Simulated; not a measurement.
Reactions of C4H8F2O (`CC(F)OCCF`).

Program: an electronic-structure code. Geometries: PBE0-D4/def2-TZVP. ΔE: electronic, gas phase. CCSD(T)/CBS is the MP2 limit (def2-TZVPP, def2-QZVPP) plus CCSD(T) − MP2 in def2-TZVPP, frozen cores. This one scheme is used for every species. Elements past krypton have def2 core potentials. For Br, Se, Te outer-core shells are correlated without core-valence functions, which leaves a few kJ/mol of doubt a bond. Scalar relativity is left out up to krypton. One conformer a species, not always the lowest.

(1) Order these by ΔE at CCSD(T)/CBS, lowest first. (Estimate.)
A. `CC(F)OCCF` + H₂ → `COC(C)F` + `CF`
B. `CC(F)OCCF` + H₂ → `CCOCCF` + H–F
C. `CC(F)OCCF` + `C=C(O)S` → `C=C(O)SCF` + `COC(C)F`
D. `CC(F)OCCF` + `COB(O)Br` → `COB(Br)OC` + `FCCOCF`
E. `CC(F)OCCF` + `O[SiH2][SeH]` → `FCO[SiH2][SeH]` + `COC(C)F`
F. `CC(F)OCCF` + CH₃OH → `COCCF` + `CC(O)F`
G. `CC(F)OCCF` + `B[Te]C` → `CB[Te]C` + `FCCOCF`

Largest T1 diagnostic: 0.015, for `B[Te]C`.

Answers

(1) B (-57.5 kJ/mol), A (-42.8 kJ/mol), G (-22.3 kJ/mol), F (-4.0 kJ/mol), C (+5.3 kJ/mol), E (+23.5 kJ/mol), D (+75.6 kJ/mol).

Wall times of runs on species here: PBE0-D4/def2-TZVP vibrational analysis (14 runs), 0.15 s to 3.9 min each. They ran on 2 to 8 threads of various Arm Neoverse and Intel Xeon processors (where recorded), plus one NVIDIA H100 GPU for one of the runs. Some shared hosts and GPUs; development build.
